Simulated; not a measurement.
Basis sets compared for Ga(OMe2)F3 (C₂H₆F₃GaO). Total charge 0; singlet. Geometry PBE-D4/def2-SVP. The program on 4 threads of Arm Neoverse V2 on a shared host; times are rough, and most runs start from earlier orbitals.

Cartesian coordinates in Å:
```
Ga -1.526 -0.813 -0.634
O 0.044 0.353 -0.066
C 1.291 0.143 -0.752
C 0.139 0.680 1.331
H 1.022 -0.080 -1.801
H 1.845 -0.709 -0.305
H 1.900 1.069 -0.699
H 0.630 -0.143 1.893
H 0.713 1.623 1.448
H -0.901 0.817 1.678
F -2.791 0.054 0.250
F -1.031 -2.371 0.041
F -1.335 -0.626 -2.383
```

Binding counts from free atoms (Ga doublet, O triplet, C triplet, H doublet, F doublet) in the same basis, without a counterpoise term.

| level | functions | energy (Eh) | HOMO (eV) | LUMO (eV) | binding per atom (eV) | wall time |
| --- | --- | --- | --- | --- | --- | --- |
| PBE-D4/def2-SVP | 146 | -2378.2078 | -7.85 | -1.45 | 4.00 | 1.6 s |
| PBE-D4/def2-TZVP | 270 | -2379.0086 | -8.01 | -1.74 | 3.95 | 2.8 s |
| revPBE-D4/def2-TZVP | 270 | -2379.4948 | -7.96 | -1.56 | 3.84 | 2.8 s |
| PBE0-D4/def2-SVP | 146 | -2378.2621 | -9.64 | -0.44 | 3.90 | 2.1 s |
| PBE0-D4/def2-TZVP (with forces) | 270 | -2379.0569 | -9.70 | -0.67 | 3.85 | 8 s |

**Question.** Estimate the rows for PBE-D4/def2-TZVPD, revPBE-D4/def2-TZVPD, PBE0-D4/def2-TZVPD.

**Answer.** 
| level | functions | energy (Eh) | HOMO (eV) | LUMO (eV) | binding per atom (eV) | wall time |
| --- | --- | --- | --- | --- | --- | --- |
| PBE-D4/def2-TZVPD | 342 | -2379.0141 | -8.06 | -1.93 | 3.95 | 5.5 s |
| revPBE-D4/def2-TZVPD | 342 | -2379.5006 | -8.02 | -1.78 | 3.83 | 5.5 s |
| PBE0-D4/def2-TZVPD | 342 | -2379.0614 | -9.73 | -0.93 | 3.86 | 8.5 s |
